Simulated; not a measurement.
An input meant for Ga(PH3)H3 (GaPH₆) (charge 0, triplet; atoms displaced at random, 0.15 Å in each coordinate).

```yaml
crystal:
  periodic: [false, false, false]
  atoms:
    - {symbol: Ga, position_ang: [-0.128432, -0.077193, -1.547462]}
    - {symbol: P, position_ang: [0.057853, 0.297856, 1.316354]}
    - {symbol: H, position_ang: [0.585295, 1.065314, 1.966534]}
    - {symbol: H, position_ang: [0.679494, -0.907680, 2.079571]}
    - {symbol: H, position_ang: [-1.256854, 0.088029, 1.949133]}
    - {symbol: H, position_ang: [1.583666, 0.075105, -1.665228]}
    - {symbol: H, position_ang: [-0.646306, 1.558482, -1.642361]}
    - {symbol: H, position_ang: [-0.760404, -1.432122, -1.843613]}
basis:
  gaussian: {orbitals: def2-mTZVP}
magnetization: {spin_polarized: true, initial_magnetization: 2}
hamiltonian: {xc: {name: rPW86-PBE}, dispersion: d3bj}
outputs: {forces: true}
```

```sh
$ dft run in.yaml --threads 4 --pin off --events-out ev --progress --plain --max-ram 3916MiB
```

Shortened log:

```
Error: YAML parse error: error: line 16 column 1: unknown field `outputs`, expected one of crystal, accuracy, basis, kpoints, hamiltonian, magnetization, projection, total_charge, correlation, batch, efield, external_charges, scf, relax, neb, saddle, md, ramp, phonons, dielectric, real_time, elastic, magnetic_configurations, gw, evaluate, workflow, output, checkpoint, execution
  --> <input>:16:1
   |
14 | magnetization: {spin_polarized: true, initial_magnetization: 2}
15 | hamiltonian: {xc: {name: rPW86-PBE}, dispersion: d3bj}
16 | outputs: {forces: true}
   | ^ unknown field `outputs`, expected one of crystal, accuracy, basis, kpoints, hamiltonian, magnetization, projection, total_charge, correlation, batch, efield, external_charges, scf, relax, neb, saddle, md, ramp, phonons, dielectric, real_time, elastic, magnetic_configurations, gw, evaluate, workflow, output, checkpoint, execution
```

Problem. Something in this input is off. What?

Solution. The input holds a key that doesn't belong there. The program refused the input.

Cost: the calculation behind this (8 atoms in its input) lasted 0.05 s of wall time on 4 threads of Arm Neoverse V2. The host was shared, so the time is rough. The program was a development build.
